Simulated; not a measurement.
Correlation energies from several functionals, in hartree. Species: Rg [Rn] 5f14 6d10 7s1; Sr2+ [Kr]; Zn [Ar] 3d10 4s2. Calculated with a radial shooting solver on a logarithmic mesh with Libxc functionals: non-relativistic Kohn-Sham, LDA (Slater exchange, Perdew-Wang correlation), spin-polarised, spherical densities, point nucleus. Every spin shell is full or empty, so the densities are truly spherical. Functionals are evaluated on that one density, not self-consistently.

functional       Rg     Sr2+       Zn
PW92        -12.087  -3.3790  -2.6528
VWN5        -12.133  -3.3943  -2.6652
PZ          -12.103  -3.3771  -2.6488
PBE         -7.3482  -1.8145  -1.4005
PBEsol      -8.1624  -2.0716  -1.6076
P86         -8.2103  -2.0639  -1.5946
PW91        -7.8476  -1.9702  -1.5207
AM05        -11.469  -3.1266  -2.4414
OP (B88)    -6.1185  -1.7388  -1.3756
TPSS        -7.3415  -1.8179  -1.4048
SCAN        -7.4040  -1.8058  -1.4257
B95         -9.1893  -2.1989  -1.6755
Tao-Mo      -7.2203  -1.7365  -1.3356

Timing: 3 timed runs behind this needed 0.26 to 0.53 s of wall time each, on one thread (processor not recorded).
